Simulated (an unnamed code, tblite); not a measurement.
Cost and result up the ladder for Si50H54, a nanocrystal cut from hexagonal silicon (104 atoms). Charge 0, multiplicity 1. Geometry: PBE-D4/def2-SVP.

Cartesian coordinates in Å:
```
Si 5.283 -1.350 0.706
Si 4.031 -2.070 2.565
Si 4.609 1.715 3.268
Si 3.641 -0.276 4.059
Si 2.416 -4.761 0.366
Si 1.984 -2.929 1.794
Si 0.707 -3.677 3.620
Si 1.324 0.065 4.273
Si 0.312 -1.885 5.115
Si -1.324 -4.541 2.801
Si -1.990 -1.473 5.361
Si 5.334 1.178 -2.201
Si 4.112 0.391 -0.357
Si 3.716 2.178 1.141
Si 2.517 -2.322 -2.582
Si 1.514 -4.282 -1.747
Si 2.085 -0.497 -1.144
Si 0.807 -1.218 0.688
Si 1.404 2.536 1.324
Si 0.407 0.583 2.171
Si 0.950 4.431 2.659
Si -0.527 4.009 4.444
Si -0.804 -3.926 -1.529
Si -1.225 -2.096 -0.094
Si -2.505 -2.806 1.742
Si -1.908 0.936 2.375
Si -2.891 -1.014 3.236
Si -2.419 2.803 3.728
Si -4.563 -3.604 0.938
Si 4.181 2.828 -3.425
Si 3.734 4.828 -2.247
Si 2.613 0.069 -5.594
Si 1.635 -1.881 -4.719
Si 2.152 1.890 -4.157
Si 0.914 1.184 -2.285
Si 1.443 4.952 -1.705
Si 0.522 2.982 -0.805
Si -0.684 -1.541 -4.505
Si -1.698 -3.491 -3.661
Si -1.108 0.283 -3.060
Si -2.400 -0.417 -1.234
Si -1.795 3.324 -0.597
Si -2.804 1.376 0.250
Si -4.015 -3.132 -3.493
Si -4.420 -1.284 -2.073
Si -5.764 -1.977 -0.271
Si -5.118 1.782 0.378
Si -6.430 -0.083 0.977
Si -2.284 1.976 -4.186
Si -2.696 3.793 -2.722
H 6.649 -0.873 1.135
H 5.460 -2.490 -0.266
H 4.765 -3.168 3.301
H 6.111 1.590 3.187
H 4.275 2.852 4.204
H 4.214 -0.631 5.412
H 3.906 -4.984 0.272
H 1.792 -6.007 0.944
H 1.486 -4.753 4.341
H 1.069 1.214 5.220
H 0.928 -2.219 6.454
H -1.048 -5.634 1.798
H -2.148 -5.124 3.924
H -2.688 -2.661 5.977
H -2.202 -0.277 6.258
H 6.663 1.719 -1.732
H 5.604 0.018 -3.130
H 4.364 3.429 0.596
H 4.010 -2.530 -2.685
H 1.749 -5.411 -2.724
H 2.245 4.993 3.195
H 0.328 5.484 1.775
H 0.186 3.249 5.531
H -0.981 5.328 5.021
H -1.448 -5.166 -0.954
H -4.380 -0.794 3.368
H -3.217 2.353 4.929
H -3.292 3.735 2.924
H -4.298 -4.766 0.009
H -5.395 -4.108 2.091
H 5.027 3.164 -4.633
H 4.606 4.986 -1.029
H 4.037 5.977 -3.180
H 4.108 -0.106 -5.715
H 2.062 0.356 -6.968
H 1.887 -3.071 -5.615
H 1.341 2.926 -4.900
H 1.176 6.110 -0.776
H 0.715 5.225 -3.000
H -1.269 -1.223 -5.863
H -1.389 -4.653 -4.576
H -2.047 4.471 0.355
H -4.694 -4.355 -2.928
H -4.599 -2.859 -4.857
H -5.118 -0.194 -2.851
H -7.004 -2.649 -0.818
H -5.380 2.941 1.307
H -5.568 2.192 -1.005
H -6.400 -0.333 2.462
H -7.857 0.230 0.592
H -1.478 2.445 -5.372
H -3.590 1.424 -4.699
H -2.068 5.046 -3.279
H -4.181 4.027 -2.610
```

The unnamed code on 11 threads of AMD EPYC 7R13 on a shared host and a whole NVIDIA H100 80GB HBM3. Times are rough, summed over both states, and most runs start from the orbitals of an earlier one. PBE0-D4/def2-SVP serves as the yardstick here, not as an exact answer. The other state is a doublet.

The xTB rows come from tblite. Single mean-field runs in def2-SVP are fitted with def2-universal-jkfit. HOMO above LUMO, or a gap near zero within one spin, warns that the state may not be the lowest or that an electron is smeared out.

Raw xTB energies of ions are shifted by several eV.

```
                         level  functions  vertical IE (eV)  difference from PBE0-D4/def2-SVP (eV)                                     remarks
                      GFN1-xTB        558             12.17                                   4.86                                           –
                      GFN2-xTB        504              9.54                                   2.22                                           –
PBE0-D4/def2-SVP (with forces)       1170              7.32                                   0.00                                           –
 PBE-D4/def2-SVP (with forces)       1170              6.82                                  -0.50  gap within one spin near zero (+1 doublet)
```

**Question.** Estimate how long each takes.

**Answer.** PBE-D4/def2-SVP (with forces) 46 s; PBE0-D4/def2-SVP (with forces) 97 s. On shared hardware such times vary by a factor of up to 3.
